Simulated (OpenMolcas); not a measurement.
Pa4+: ligand-field states by method

Pa4+ with 6 ligands (chloride, fluoride on the axis) in tetragonal octahedral coordination (D4h) at 2.66 Å, the axial distance 2.210 Å. A charge of +0.333 e stands 2.8 Å behind each ligand. Ligand basis ANO-RCC-VDZP.

```yaml
Program: OpenMolcas
Basis: ANO-RCC-VDZP [8s7p5d3f1g]
Scalar_Hamiltonian: DKH2, point nucleus
Active_space: 1 electron in 7 orbitals (5f)
State_averaging: 2S+1 = 2 odd, 7 roots
Spin-orbit_coupling: state interaction with AMFI integrals over the reference wave functions
```

I. CASSCF
II. SS-CASPT2, IPEA 0.25 Eh, imaginary shift 0.1 Eh (closed shells correlated: 6s 6p and the ligand valence shells)

Spin-free states (labels of D4, the rotations of D4h) in cm-1, each column counted from its own energy of the first state listed:

```csv
State,Degeneracy,I,II
2B1,1,0,0
2B2,1,1009,1070
2E,2,1519,1270
2E,2,3882,3890
2A2,1,6581,7140
```

From I to II, I's first state of the same spin (2B2) moves from 1009 to 1070 cm-1, by about +57 cm-1.

With spin-orbit coupling the lowest J multiplet is 3295 (I), 3363 (II) cm-1 wide, a factor of 1.02 from I to II.

χT at 300 K: I 0.26, II 0.28 cm3 K/mol.

Over all roots computed the reference weight is 0.68 in II; a low but even weight reflects the number of correlated electrons. Splittings of an f shell from a small cluster at a set distance can be off by tens of per cent, mostly too small (holds for II). No measured value stands beside these numbers; the geometry was imposed, not optimised, and the real ion may take another.

Timing: of two timed runs behind this (inputs of 7 atoms), the shorter took 29 s of wall time and the longer 37 s, on one thread of Arm Neoverse V1. Launch command: `OMP_NUM_THREADS=1 MOLCAS_MEM=2457 MOLCAS_PROJECT=a pymolcas a.inp > a.log`. The hosts were shared, so the times are rough.
